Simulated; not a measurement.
All-electron atom: Rb in [Kr] 5s1. Method: Dirac Kohn-Sham, PW91, spin-unpolarised, spherical densities, finite nucleus; Fermi nuclear charge, rms radius 4.2036 fm; computed with a radial shooting solver on a logarithmic mesh with Libxc functionals.

Normalised radial functions P(r) = r R(r) (large component), r in bohr:

```
   r/bohr * 3d3/2, o 5s1/2 (the largest magnitude, 1.37, reaches the edge; | marks zero, & curves that meet)
 0.002873                             &
 0.003894                             &
 0.005235                             &
 0.007095                             *o
 0.009539                             *o
  0.01293                             *o
  0.01738                             *o
  0.02356                             *o
  0.03192                             *o
  0.04292                             o*
  0.05817                             o *
  0.07821                            o|   *
    0.106                            o|      *
   0.1436                            o|          *
   0.1931                             o                *
   0.2617                             |o                     *
   0.3519                             | o                        *
   0.4769                             | o                       *
   0.6464                            o|                    *
    0.869                          o  |            *
    1.178                         o   |     *
    1.583                           o | *
    2.146                             *  o
    2.885                             *      o
     3.91                             *        o
      5.3                             *        o
    7.125                             *     o
    9.656                             *  o
    12.98                             *o
    17.59                             &
```

3d3/2: eigenvalue -104.96 eV, 0 radial nodes, <r> = 0.523 bohr, 90 % of the charge inside 0.852 bohr. 5s1/2: eigenvalue -2.241 eV, 4 radial nodes at r = 0.0514, 0.209, 0.604, 1.79 bohr, <r> = 5.26 bohr, 90 % of the charge inside 7.95 bohr.

Time and hardware: the calculation behind this took 0.14 s on one thread (processor not recorded).
